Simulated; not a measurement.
## cubic cages (RGeO1.5)8: computed trends

11 gas-phase species were relaxed and their properties computed with PBE0-D3(BJ)/def2-SVP // PBE-D3(BJ)/def2-SVP. The level after // gave the geometry.

Orbital energies are measured against the vacuum level. The ionisation energy is E(N − 1) − E(N) at the parent's geometry.

A: (HGeO1.5)8 cube (28 atoms, charge 0, multiplicity 1)
B: (FGeO1.5)8 cube (28 atoms, charge 0, multiplicity 1)
C: (ClGeO1.5)8 cube (28 atoms, charge 0, multiplicity 1)
D: (OHGeO1.5)8 cube (36 atoms, charge 0, multiplicity 1)
E: (CH3GeO1.5)8 cube (52 atoms, charge 0, multiplicity 1)
F: (C2H5GeO1.5)8 cube (76 atoms, charge 0, multiplicity 1)
G: (CH2=CHGeO1.5)8 cube (60 atoms, charge 0, multiplicity 1)
H: (CF3GeO1.5)8 cube (52 atoms, charge 0, multiplicity 1)
I: (OCH3GeO1.5)8 cube (60 atoms, charge 0, multiplicity 1)
J: (SiH3GeO1.5)8 cube (52 atoms, charge 0, multiplicity 1)
K: (NH2GeO1.5)8 cube (44 atoms, charge 0, multiplicity 1)

| species | HOMO (eV) | LUMO (eV) | HOMO–LUMO gap (eV) | vertical ionisation energy (Delta-SCF) (eV) | dipole moment (D) |
|---|---|---|---|---|---|
| A | -8.73 | -0.88 | 7.84 | 10.06 | 0.00 |
| B | -10.71 | -3.72 | 7.00 | 12.10 | 0.00 |
| C | -9.74 | -3.10 | 6.64 | – | 0.00 |
| D | -9.31 | -2.08 | 7.23 | 10.56 | – |
| E | -8.10 | -0.22 | 7.88 | 9.29 | 0.00 |
| F | -8.02 | -0.39 | 7.63 | 9.02 | – |
| G | -7.94 | -0.57 | 7.37 | – | 0.82 |
| H | -9.95 | -2.32 | 7.63 | – | 0.00 |
| I | -8.38 | -1.95 | 6.44 | – | – |
| J | -8.04 | -0.68 | 7.36 | 9.01 | 0.00 |
| K | -7.61 | -0.92 | 6.70 | 8.74 | – |

The HOMO runs from -10.71 eV (B) to -7.61 eV (K), a spread of 3.10 eV. The LUMO runs from -3.72 eV (B) to -0.22 eV (E), a spread of 3.50 eV. The HOMO–LUMO gap runs from 6.44 eV (I) to 7.88 eV (E), a spread of 1.44 eV. The vertical ionisation energy (Delta-SCF) runs from 8.74 eV (K) to 12.10 eV (B), a spread of 3.36 eV. The dipole moment runs from 0.00 D (A) to 0.82 D (G), a spread of 0.82 D. With eight identical groups the bond dipoles cancel in a symmetric arrangement, so the value for G belongs to the one unsymmetric conformer that was relaxed and is no substituent trend. The vertical ionisation energy (Delta-SCF) plus ε(HOMO) averages 1.18 eV, a measure of how far orbital energies of this functional are from removal energies.

PBE-D3(BJ)/def2-SVP minus the first level at the same geometries, species by species (eV):

| species | HOMO–LUMO gap | vertical ionisation energy (Delta-SCF) |
|---|---|---|
| A | -2.66 | -1.19 |
| B | -2.78 | -1.41 |
| C | -2.51 | – |
| D | -2.72 | -1.40 |
| E | -2.60 | -1.16 |
| F | -2.61 | -1.06 |
| G | -2.40 | – |
| H | -2.55 | – |
| I | -2.57 | – |
| J | -2.37 | -0.85 |
| K | -2.48 | -1.18 |

The mean shift of the HOMO–LUMO gap is -2.57 eV. The mean shift of the vertical ionisation energy (Delta-SCF) is -1.18 eV. Orbital gaps move far more with the share of exact exchange than differences of total energies do.

Limits: lone species in the gas phase, one start for each with no search for lower structures at the DFT level (A and B, for example, kept full cubic symmetry, while the bridging oxygens of E twisted away from it), an assumed multiplicity for some, no frequency check at the DFT level, no zero-point, thermal or spin–orbit terms unless named.

Codes: unnamed code.
